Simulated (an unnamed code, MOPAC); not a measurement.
Species: C4H9O, charge 0, multiplicity 2. SMILES: C(C)(C[O])C

Atoms: C1, C2, C3, C4, O5, H6, H7, H8, H9, H10, H11, H12, H13, H14. Bonds: C1-C2, C1-H6, C1-H7, C1-H8, C2-C3, C2-C4, C2-H9, C3-H10, C3-H11, C3-H12, C4-O5, C4-H13, C4-H14.

Bond lengths (Å) and angles (degrees) optimised at PM3 with MOPAC; PM6 with MOPAC; MNDO with MOPAC; HF/STO-3G with the unnamed code; B3LYP/6-31G* with the unnamed code; MP2/6-31G* with the unnamed code, each started from the B3LYP-D3(BJ)/def2-TZVP structure (unnamed code) of the last column. A row stands for all coordinates that are equal there; 13 of 33 kinds are shown. 6-31G* holds six Cartesian d functions. No wavenumbers were computed at MNDO, HF/STO-3G, MP2/6-31G*, so these may be saddle points.

```
coordinate             PM3             PM6            MNDO       HF/STO-3G  B3LYP/6-31G*      MP2/6-31G*  B3LYP-D3(BJ)/def2-TZVP
----------  --------------  --------------  --------------  --------------  ------------  --------------  ----------------------
C1-C2                1.519           1.530           1.542           1.544         1.534           1.527                   1.528
C1-H6                1.098           1.096           1.109           1.086         1.096           1.094                   1.091
C1-H7                1.098           1.095           1.109           1.086         1.097           1.095                   1.092
C1-H8                1.099           1.095           1.109           1.086         1.098           1.096                   1.094
C2-C3                1.518           1.530           1.541           1.544         1.532           1.525                   1.526
C2-C4                1.542           1.547           1.565           1.555         1.540           1.527                   1.532
C2-H9                1.117           1.119           1.120           1.091         1.100           1.098                   1.096
C3-H11               1.098           1.098           1.109           1.086         1.094           1.092                   1.090
C1-C2-C3             110.6           111.5           112.0           111.5         112.3           111.9                   112.0
C1-C2-C4             109.5           110.1           111.0           110.3         110.3           110.0                   110.1
C3-C2-C4             110.6           110.1           113.0           110.7         110.8           110.6                   110.9
C2-C4-O5             115.4           113.4           114.7           113.3         115.7           114.6                   116.3
C2-C1-H6    111.2 to 111.6  110.9 to 112.0  111.0 to 112.3  110.5 to 110.7         111.0  110.6 to 110.9                   110.9
```

A range marks coordinates that this level makes unequal.

Mean signed difference of all 13 bond lengths from B3LYP-D3(BJ)/def2-TZVP: PM3 0.002 Å, PM6 0.007 Å, MNDO 0.017 Å, HF/STO-3G 0.005 Å, B3LYP/6-31G* 0.005 Å, MP2/6-31G* 0.002 Å.
